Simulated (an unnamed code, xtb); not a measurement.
PBE-D3(BJ) against CCSD(T) for ZnCl2, multiplicity 1. Each level is taken at its own relaxed geometries (xtb for GFN1-xTB; the unnamed code for the rest; where no basis is named, def2-TZVP; correlated levels with the program's default frozen cores; DFT functionals carry a dispersion term only where D3 is named; B3LYP without a tag has the VWN-RPA local term).

The structure compared is the lowest at CCSD(T) among those that both levels reach and that pass the checks made (modes over 15 cm⁻¹, clear bonding, no singlet with degenerate open orbitals and, where defined, T1 under 0.022 for singlets or 0.03 for open shells and <S²> within 0.1 of the pure value). Its geometry at CCSD(T):

```xyz
3

Zn     0.0000     0.0000     0.0000
Cl     0.0000     0.0000     2.0968
Cl     0.0000     0.0000    -2.0968
```
Charge 0, spin multiplicity 1.

```csv
quantity,GFN1-xTB,B3LYP/6-31G*,PBE-D3(BJ),PBE0-D3(BJ),MP2,CCSD(T),PBE-D3(BJ) − CCSD(T)
mean Cl–Zn bond (Å),2.068,2.082,2.090,2.084,2.079,2.097,-0.006
highest mode (cm⁻¹),450,499,496,509,510,498,-2
harmonic zero-point energy (kcal/mol),1.26,1.47,1.50,1.54,1.54,1.50,0.00
```

The ab initio and DFT runs are restricted. CCSD(T) started from a stationary point reached with frozen-core MP2/def2-TZVP. Only some starts were tried; other isomers or loose complexes may lie lower. Modes are matched by rank, not by symmetry. 

CCSD(T) is a level with limits of its own, so these are differences from it and not errors. Atoms up to krypton are treated without relativity. Differences are taken before rounding.
Like structures have the same bonds, angles within 12° and torsions within 30°; open shells and d-metal species must also agree within 0.045 Å and 12 % in the top mode, and such a diatomic may not be both longer by over 0.015 Å and stiffer by over 3 % at one level, to screen out the grossest mismatches of electronic state.
MP2, CCSD(T): Frozen core orbitals: 15, fewer than the noble-gas cores hold.
Bonds are judged by distance (1.2 times the sum of covalent radii, 1.32 for bridging hydrogen, 1.5 where pieces are held stiffly; atoms across a flat four-ring of two O, N, S or halogen bridges, and doubly bridged s-block atoms, are not joined).
